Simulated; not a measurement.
[Nb(NH3)(CO)5]- (C₅H₃NNbO₅⁻). The state is a singlet with charge -1. Geometry r2SCAN-D4/def2-SVP.

```xyz
15

Nb    0.037   -0.143   -0.249
N    -0.277    1.068    1.836
H    -0.279    0.423    2.625
H    -1.162    1.573    1.851
H     0.468    1.744    1.994
C     0.309   -1.182   -1.989
O     0.466   -1.781   -2.988
C     1.364    1.316   -1.007
O     2.102    2.086   -1.490
C    -1.285   -1.672    0.363
O    -2.009   -2.552    0.633
C    -1.564    0.848   -1.206
O    -2.434    1.355   -1.804
C     1.674   -1.223    0.536
O     2.589   -1.860    0.895
```

In the def2 sets Nb takes a core potential; there is no spin–orbit coupling. The restricted singlet is unstable towards broken spin symmetry in Hartree–Fock (as tested in another run); at PBE-D4/def2-TZVPD, BLYP-D4/def2-TZVPD, r2SCAN-D4/def2-TZVPD, PBE0-D4/def2-TZVPD and others this wasn't settled.

(1) Estimate the orbital energies around the gap (eV) with PBE-D4/def2-TZVPD, BLYP-D4/def2-TZVPD, r2SCAN-D4/def2-TZVPD, PBE0-D4/def2-TZVPD, BHLYP-D4/def2-TZVPD.

Answers

(1) 
```tsv
orbital	PBE-D4/def2-TZVPD	BLYP-D4/def2-TZVPD	r2SCAN-D4/def2-TZVPD	PBE0-D4/def2-TZVPD	BHLYP-D4/def2-TZVPD
HOMO−13	-6.39	-6.23	-6.78	-8.15	-9.77
HOMO−12	-6.38	-6.23	-6.77	-8.14	-9.76
HOMO−11	-6.31	-6.16	-6.71	-8.07	-9.70
HOMO−10	-6.20	-6.05	-6.58	-7.94	-9.55
HOMO−9	-5.99	-5.91	-6.46	-7.77	-9.50
HOMO−8	-5.73	-5.59	-6.09	-7.40	-8.95
HOMO−7	-5.73	-5.59	-6.09	-7.40	-8.95
HOMO−6	-5.59	-5.50	-5.98	-7.20	-8.78
HOMO−5	-4.59	-4.52	-5.05	-6.31	-8.04
HOMO−4	-4.58	-4.52	-5.04	-6.30	-8.03
HOMO−3	-4.56	-4.49	-4.96	-6.14	-7.72
HOMO−2	-0.60	-0.43	-0.68	-1.28	-1.81
HOMO−1	-0.20	-0.04	-0.26	-0.88	-1.45
HOMO	-0.19	-0.04	-0.26	-0.88	-1.45
LUMO	1.25	1.28	1.55	1.89	2.40
LUMO+1	2.31	2.41	2.46	3.04	3.55
LUMO+2	2.32	2.43	2.47	3.11	3.56
LUMO+3	2.37	2.44	2.74	3.12	3.65
LUMO+4	2.58	2.68	2.79	3.43	3.87
LUMO+5	2.98	2.98	3.51	3.45	4.17
```

Wall-clock times with 15 atoms in the input: PBE-D4/def2-TZVPD single point, 13 s; BLYP-D4/def2-TZVPD single point, 15 s; r2SCAN-D4/def2-TZVPD single point, 25 s; PBE0-D4/def2-TZVPD single point, 26 s; BHLYP-D4/def2-TZVPD single point, 32 s. They ran on 4 threads of Arm Neoverse V1. Launch command: `dft run in.yaml --threads 4 --pin off --events-out ev --progress --plain --max-ram 6963MiB`. Each time covers all that its run computed. The hosts were shared with other jobs. The program was a development build.
